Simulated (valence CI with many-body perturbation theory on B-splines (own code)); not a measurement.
## E1 line list for Th59+

Computed by relativistic CI+MBPT: three valence electrons over a frozen Dirac-Fock core [Ar] 3d10, radial functions for each j: 11 s, 11 p, 9 d, 7 f, 5 g, 2 h, 1 i, with the one-electron correlation potential Σ1 (screened to all orders), the two-electron term Σ2, the three-electron term Σ3, Breit, model QED; selected single and double excitations, second order for the rest (own B-spline code, finite nucleus).

No measured spectrum was set against this ion. As an estimate, large intervals hold to a few tenths of a per cent, small ones and those within an open d or f shell to about a per cent.

Lines 1 to 50 of 281 in falling wavelength, among levels below 1146.9 eV, chosen from the strongest by gf and those to the six lowest levels. Wavelengths and rates use the calculated energies. Electric multipoles are in the length gauge, E1 and E2 with the static RPA response of the core. Weak lines are less certain than strong ones. Lines between different terms over intervals too small for the method are left out, as are lines whose strength nearly cancels. The highest levels of a list are the least certain.

Levels are named by their leading jj configuration (3d3/2^4 stands for four electrons in 3d with j = 3/2), which in mixed levels can hold well under half, so a name can repeat and another be missing. Letters in brackets count levels of one name in rising energy.

```
λ vac (Å)                          Upper                       Lower   A (s⁻¹)  log gf  Branch %
    104.6      (4p1/2 4p3/2 4d3/2) J=7/2  (4s 4p3/2 4d3/2) J=5/2 [b]  1.36e+10   -0.75       0.5
    101.3         (4s 4p1/2 4d3/2) J=5/2          (4s^2 4d3/2) J=3/2  2.25e+10   -0.68      30.5
    101.2     (4s 4p1/2 4p3/2) J=3/2 [a]          (4s^2 4p3/2) J=3/2  4.78e+09   -1.53      16.3
    98.25      (4p1/2 4p3/2 4d5/2) J=9/2  (4s 4p3/2 4d5/2) J=7/2 [b]  1.20e+10   -0.76       0.8
    95.64  (4p1/2 4p3/2 4d5/2) J=7/2 [b]  (4s 4p3/2 4d5/2) J=5/2 [b]  2.43e+10   -0.57       0.9
    94.74          (4p1/2 4p3/2^2) J=5/2          (4s 4p3/2^2) J=3/2  2.09e+10   -0.77       0.6
    93.81          (4p1/2^2 4d3/2) J=3/2  (4s 4p1/2 4d3/2) J=3/2 [b]  2.38e+10   -0.90       9.8
    93.55         (4s 4p1/2 4f5/2) J=7/2          (4s^2 4f5/2) J=5/2  3.47e+10   -0.44       6.5
    93.18         (4s 4p1/2 4d5/2) J=7/2          (4s^2 4d5/2) J=5/2  3.26e+10   -0.47       5.3
    92.44         (4s 4p1/2 4p3/2) J=5/2          (4s^2 4p3/2) J=3/2  2.77e+10   -0.67     100.0
    92.00         (4s 4p1/2 4f7/2) J=9/2          (4s^2 4f7/2) J=7/2  4.18e+10   -0.28      12.9
    91.79          (4p1/2^2 4d3/2) J=3/2      (4s 4p1/2 4d3/2) J=1/2  2.13e+10   -0.97       8.8
    91.02  (4p1/2 4p3/2 4d3/2) J=5/2 [b]  (4s 4p3/2 4d3/2) J=5/2 [b]  1.42e+10   -0.98       0.2
    90.54      (4p1/2 4p3/2 4d5/2) J=9/2  (4s 4p3/2 4d5/2) J=7/2 [a]  1.67e+10   -0.69       1.1
    89.91  (4p1/2 4p3/2 4d3/2) J=5/2 [a]  (4s 4p3/2 4d3/2) J=5/2 [a]  2.35e+10   -0.77       1.2
    89.88     (4s 4p1/2 4f7/2) J=7/2 [b]          (4s^2 4f7/2) J=7/2  3.43e+10   -0.48       8.8
    89.61  (4p1/2 4p3/2 4d3/2) J=5/2 [a]  (4s 4p3/2 4d3/2) J=3/2 [a]  1.42e+10   -0.99       0.8
    89.52     (4s 4p1/2 4f5/2) J=5/2 [b]          (4s^2 4f5/2) J=5/2  3.35e+10   -0.62       5.7
    89.33  (4p1/2 4p3/2 4d5/2) J=3/2 [b]  (4s 4p3/2 4d5/2) J=3/2 [b]  2.63e+10   -0.90       0.9
    89.09             (4s^2 4p3/2) J=3/2          (4s 4p1/2^2) J=1/2  1.46e+08   -3.16      56.6
    89.08      (4p1/2 4p3/2 4d5/2) J=1/2  (4s 4p3/2 4d5/2) J=3/2 [b]  4.38e+10   -0.98       1.8
    89.01         (4s 4p1/2 4f5/2) J=3/2          (4s^2 4f5/2) J=5/2  3.91e+10   -0.73       5.6
    88.82         (4s 4p1/2 4d3/2) J=1/2          (4s^2 4d3/2) J=3/2  4.08e+10   -1.02       0.8
    88.71         (4s 4p1/2 4f7/2) J=5/2          (4s^2 4f7/2) J=7/2  3.94e+10   -0.55       7.8
    88.26          (4p1/2^2 4p3/2) J=3/2  (4s 4p1/2 4p3/2) J=3/2 [b]  3.06e+10   -0.84       2.0
    87.97     (4s 4p1/2 4d5/2) J=5/2 [b]          (4s^2 4d5/2) J=5/2  3.18e+10   -0.66       4.7
    87.74             (4s 4p1/2^2) J=1/2          (4s^2 4p1/2) J=1/2  6.45e+10   -0.83     100.0
    87.72  (4p1/2 4p3/2 4d3/2) J=3/2 [a]  (4s 4p3/2 4d3/2) J=3/2 [a]  2.61e+10   -0.92       1.0
    87.59  (4p1/2 4p3/2 4d5/2) J=5/2 [a]  (4s 4p3/2 4d5/2) J=3/2 [a]  3.12e+10   -0.67       1.3
    87.24      (4p1/2 4p3/2 4d3/2) J=7/2      (4s 4p3/2 4d3/2) J=7/2  2.86e+10   -0.58       1.1
    87.17          (4p1/2^2 4d5/2) J=5/2      (4s 4p1/2 4d5/2) J=3/2  3.58e+10   -0.61       4.9
    87.01     (4s 4p1/2 4d3/2) J=3/2 [b]          (4s^2 4d3/2) J=3/2  2.78e+10   -0.90       0.5
    86.60         (4s 4p1/2 4d5/2) J=3/2          (4s^2 4d5/2) J=5/2  4.21e+10   -0.72       3.7
    86.13  (4p1/2 4p3/2 4d5/2) J=3/2 [b]      (4s 4p3/2 4d5/2) J=1/2  3.30e+10   -0.83       1.1
    85.82          (4p1/2^2 4d5/2) J=5/2  (4s 4p1/2 4d5/2) J=5/2 [b]  4.38e+10   -0.54       6.0
    85.76  (4p1/2 4p3/2 4d5/2) J=7/2 [b]  (4s 4p3/2 4d5/2) J=7/2 [b]  1.25e+10   -0.96       0.5
    85.61  (4p1/2 4p3/2 4d5/2) J=5/2 [b]  (4s 4p3/2 4d5/2) J=7/2 [b]  2.57e+10   -0.77       0.7
    85.24          (4p1/2 4p3/2^2) J=1/2          (4s 4p3/2^2) J=1/2  6.78e+10   -0.83       1.8
    85.23          (4p1/2^2 4f5/2) J=5/2      (4s 4p1/2 4f5/2) J=3/2  4.54e+10   -0.53       5.6
    84.77          (4p1/2^2 4f5/2) J=5/2  (4s 4p1/2 4f5/2) J=5/2 [b]  5.58e+10   -0.44       6.9
    84.62          (4p1/2^2 4f7/2) J=7/2      (4s 4p1/2 4f7/2) J=5/2  5.92e+10   -0.29      11.7
    83.68  (4p1/2 4p3/2 4d5/2) J=3/2 [a]  (4s 4p3/2 4d5/2) J=5/2 [a]  6.19e+10   -0.59       2.4
    83.58          (4p1/2^2 4f7/2) J=7/2  (4s 4p1/2 4f7/2) J=7/2 [b]  6.27e+10   -0.28      12.4
    82.87     (4s 4p1/2 4p3/2) J=3/2 [b]          (4s^2 4p3/2) J=3/2  4.22e+10   -0.76       2.1
    82.73  (4p1/2 4p3/2 4d5/2) J=5/2 [a]  (4s 4p3/2 4d5/2) J=5/2 [a]  3.81e+10   -0.63       1.6
    81.83          (4p1/2^2 4f7/2) J=7/2      (4s 4p1/2 4f7/2) J=9/2  8.84e+10   -0.15      17.5
    81.54         (4s 4p1/2 4p3/2) J=1/2          (4s^2 4p3/2) J=3/2  5.05e+10   -1.00       1.4
    81.45          (4p1/2^2 4f5/2) J=5/2      (4s 4p1/2 4f5/2) J=7/2  9.21e+10   -0.26      11.4
    81.44          (4p1/2^2 4d3/2) J=3/2      (4s 4p1/2 4d3/2) J=5/2  1.00e+11   -0.40      41.3
    81.38          (4p1/2^2 4d5/2) J=5/2      (4s 4p1/2 4d5/2) J=7/2  9.09e+10   -0.27      12.4
```

How does gf follow from A for the line at 89.52 Å?

gf = 1.4992 × (2J+1)_upper × A / σ², with σ = 1117051 cm⁻¹ and 2J+1 = 6: gf = 0.241.

Time and hardware: the run behind this took 2.5 min of wall time on one thread of Intel Xeon Platinum 8259CL (Skylake/Cascade Lake). The host was shared with other jobs, which can slow a run.
